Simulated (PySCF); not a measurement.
## Computed vibrations of Lu(NC)3

Lu(NC)3 (singlet). PySCF 2.14.0, RKS PBE0, Lu def2-SVP with ECP28, N def2-SVP, C def2-SVP; non-relativistic Hamiltonian with scalar-relativistic core potentials where named; density fitting; no spin-orbit coupling. Central differences of gradients.

```xyz
7

Lu    0.0000    0.0000    0.0000
N     2.1145    0.0000    0.0000
C     3.3013    0.0000    0.0000
N    -1.0572    1.8312    0.0000
C    -1.6506    2.8590    0.0000
N    -1.0572   -1.8312    0.0000
C    -1.6507   -2.8590    0.0000
```

Run from Python with OMP_NUM_THREADS=4. Where DIIS fails, smearing, a level shift and second-order steps follow.
It took 66 s on 4 threads of Arm Neoverse V2 (shared host).

(1) What are the harmonic wavenumbers and infrared intensities?

(2) Is this a minimum?

Results:

(1) Modes are labelled in D3h; negative numbers are unstable modes, those under 60 cm⁻¹ near the noise; a finer grid moves soft modes by up to 10 cm⁻¹.
```tsv
cm⁻¹	km/mol	symmetry
15	48.2	a2''
55	8.5	e'
55	8.5	e'
108	7.5	a2''
109	0.0	e''
109	0.0	e''
118	0.0	a2'
181	1.9	e'
181	1.9	e'
433	0.0	a1'
445	170.2	e'
445	170.2	e'
2136	737.0	e'
2136	737.0	e'
2160	0.0	a1'
```

(2) Yes, within the noise of the softest modes. Ideal gas at 298.15 K and 1 bar: S = 438.2 J/(mol K), Cp = 123.6 J/(mol K), H − H(0 K) = 29.4 kJ/mol (rigid rotor, harmonic modes, spin degeneracy alone; the modes under 60 cm⁻¹ make these uncertain).
